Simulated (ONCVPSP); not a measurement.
# Debugging a pseudopotential input (Ga (Z = 31), ONCVPSP 4.0.1)

Command:

```bash
oncvpsp.x < Ga.dat > Ga.out
```

Input:

```
# ATOM AND REFERENCE CONFIGURATION
# atsym  z   nc   nv     iexc    psfile
  Ga 31.00    5    3        4      upf
#
#   n    l    f
    1    0    2.00
    2    0    2.00
    2    1    6.00
    3    0    2.00
    3    1    6.00
    3    2   10.00
    4    0    1.00
    4    1    2.00
#
# PSEUDOPOTENTIAL AND OPTIMIZATION
# lmax
    2
#
#   l,   rc,      ep,       ncon, nbas, qcut
    0    1.50    0.00    3    6    5.70
    1    2.75    0.00    3    8    3.20
    2    0.70    0.00    4    9   16.30
#
# LOCAL POTENTIAL
# lloc, lpopt,  rc(5),   dvloc0
    4    2    0.55    0.00
#
# VANDERBILT-KLEINMAN-BYLANDER PROJECTORs
# l, nproj, debl
    0    1    1.30
    1    2    3.30
    2    2    3.30
#
# MODEL CORE CHARGE
# icmod, fcfact, rcfact
    1    0.00    0.00
#
# LOG DERIVATIVE ANALYSIS
# epsh1, epsh2, depsh
   -2.00    5.00    0.02
#
# OUTPUT GRID
# rlmax, drl
    6.00    0.01
#
# TEST CONFIGURATIONS
# ncnf
    4
# nvcnf
#   n    l    f
    3
    3    2   10.00
    4    0    2.00
    4    1    1.00
#
    3
    3    2   10.00
    4    0    2.00
    4    1    0.00
#
    3
    3    2   10.00
    4    0    1.00
    4    1    0.00
#
    3
    3    2    9.00
    4    0    0.00
    4    1    0.00
#
```

This is an input that runs to its end, with one change: model core set to icmod 1, fcfact 0.00, rcfact 0.00. The unchanged file is no sound one. Note: ghosts flagged at negative energy: s at -311.9 eV; GHOST(+) flagged for p at 40.8 eV. A true bound ghost makes a file unfit for plane-wave use.

**Question.** How does the run end?

**Answer.** The program refuses the input: "test_data: must have fcfact>0.0 for icmod= 1 or 3".

```
ONCVPSP  (Optimized Norm-Conservinng Vanderbilt PSeudopotential)
scalar-relativistic version 4.0.1

test_data: must have fcfact>0.0 for icmod= 1 or 3
ERROR: test_data found   1 ERROR; stopping
```
